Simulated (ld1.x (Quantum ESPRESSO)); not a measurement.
Configuration tests for hydrogen (H) (PAW)

hydrogen, PAW, made with ld1.x (Quantum ESPRESSO) 7.5 (LDA (PZ), scalar-relativistic). Core none, reference 1s1. Waves: 1s (bound): rcut 1.00, rcutus 1.10 bohr; 1s channel at 1.95 Ry: rcut 1.00, rcutus 1.10 bohr; 2p channel at 0.05 Ry: rcut 1.15, rcutus 1.20 bohr; 2p channel at 0.8 Ry: rcut 1.15, rcutus 1.20 bohr. Local part: all-electron potential smoothed inside 1.15 bohr (lloc = -2). Core correction: none. Augmentation charge: PSQ, radius 0.95 bohr.

Energies are relative to the spin-unpolarised reference configuration 1s1; without spin polarisation the order of configurations can differ from experiment. Spin-polarised rows fill each open shell by Hund’s rule, majority spin first.

```json
{"valence configuration": "1s0.5", "charge": "+0.5", "ΔE all-electron (eV)": "4.645", "error AE − PS (meV)": "0.0"}
{"valence configuration": "1s1 (spin-polarised)", "charge": "0", "ΔE all-electron (eV)": "-0.897", "error AE − PS (meV)": "0.0"}
{"valence configuration": "1s0.5 (spin-polarised)", "charge": "+0.5", "ΔE all-electron (eV)": "4.258", "error AE − PS (meV)": "0.0"}
```

The run behind this needed 0.66 s (wall time) on one thread (processor not recorded).
